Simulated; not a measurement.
Task: The mean radii <r> (bohr) of the occupied orbitals of an atom or ion are listed with their occupations. Calculated with a radial shooting solver on a logarithmic mesh with Libxc functionals: scalar-relativistic Kohn-Sham, r2SCAN, spin-polarised, spherical densities, finite nucleus; meta-GGA in the generalised Kohn-Sham scheme; Fermi nuclear charge, rms radius of each element as measured or else 0.836 A^(1/3) + 0.57 fm.

| orbital | occ. | <r> |
|---|---|---|
| 1s down | 1 | 0.01181 |
| 1s up | 1 | 0.01181 |
| 2s up | 1 | 0.04949 |
| 2s down | 1 | 0.04949 |
| 2p up | 3 | 0.04751 |
| 2p down | 3 | 0.04751 |
| 3s up | 1 | 0.1280 |
| 3s down | 1 | 0.1280 |
| 3p up | 3 | 0.1345 |
| 3p down | 3 | 0.1345 |
| 3d up | 5 | 0.1231 |
| 3d down | 5 | 0.1231 |
| 4s up | 1 | 0.2740 |
| 4s down | 1 | 0.2740 |
| 4p up | 3 | 0.2988 |
| 4p down | 3 | 0.2988 |
| 4d up | 5 | 0.3082 |
| 4d down | 5 | 0.3082 |
| 4f up | 7 | 0.2964 |
| 4f down | 7 | 0.2963 |
| 5s up | 1 | 0.5435 |
| 5s down | 1 | 0.5431 |
| 5p up | 3 | 0.6038 |
| 5p down | 3 | 0.6036 |
| 5d up | 5 | 0.6620 |
| 5d down | 4 | 0.6621 |

Name the element and its charge. Open shells, if any, are filled with parallel spins first.

Result: Z = 101, mendelevium, charge +24: Md24+ in [Xe] 4f14 5d9. The 1s radius gives Z: for a bare nucleus <r> = (2 gamma + 1)/(2Z) with gamma = sqrt(1 - (Z/c)^2), 0.01164 bohr for Z = 101, and screening makes it slightly larger (0.01181 here). The occupations add up to 77, and the charge is Z minus that.

Time and hardware: the run behind this took 0.33 s on one thread (processor not recorded).
